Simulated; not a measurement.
Th2+, configuration [Xe] 4f14 5d10 5f1 6s1.5 6p6 6d1 7s0.5 (fractional occupations, a model configuration). Method: scalar-relativistic Kohn-Sham, PBE, spin-polarised, spherical densities, point nucleus; open shells are filled with parallel spins first (spin-orbit coupling, left out, can overturn this in heavy ions); computed with a radial shooting solver on a logarithmic mesh with Libxc functionals.

Unscreened Slater integrals over Kohn-Sham orbitals (cm^-1). They are taken over the spin-up orbitals.

\begin{tabular}{lr}
integral & value \\ \hline
F0(6d,6d) & 71797 \\
F2(6d,6d) & 38600 \\
F4(6d,6d) & 25923 \\
F0(6d,7s) & 61271 \\
G2(6d,7s) & 22513 \\
F0(6d,5f) & 85404 \\
F2(6d,5f) & 32619 \\
F4(6d,5f) & 18626 \\
G1(6d,5f) & 23604 \\
G3(6d,5f) & 16973 \\
G5(6d,5f) & 12601 \\
F0(6d,6p) & 82995 \\
F2(6d,6p) & 39695 \\
G1(6d,6p) & 42550 \\
G3(6d,6p) & 26888 \\
F0(7s,7s) & 55527 \\
F0(7s,5f) & 68269 \\
G3(7s,5f) & 6541.9 \\
F0(7s,6p) & 66750 \\
G1(7s,6p) & 7439.4 \\
F0(5f,5f) & 126100 \\
F2(5f,5f) & 61560 \\
F4(5f,5f) & 39593 \\
F6(5f,5f) & 28827 \\
F0(5f,6p) & 112460 \\
F2(5f,6p) & 53632 \\
G2(5f,6p) & 40912 \\
G4(5f,6p) & 29361 \\
F0(6p,6p) & 105240 \\
F2(6p,6p) & 57742 \\
\end{tabular}

Derived for the open shells (J is the average intra-shell exchange parameter used in DFT+U). 5f: F4/F2 = 0.643, F6/F2 = 0.468, J = (286 F2 + 195 F4 + 250 F6)/6435 = 5056 cm^-1. 6d: Racah B = F2/49 - 5 F4/441 = 493.8 cm^-1, C = 35 F4/441 = 2057 cm^-1, C/B = 4.17, F4/F2 = 0.672, J = (F2 + F4)/14 = 4609 cm^-1.

Time and hardware: the run behind this needed 0.38 s (wall time) on one thread (processor not recorded).
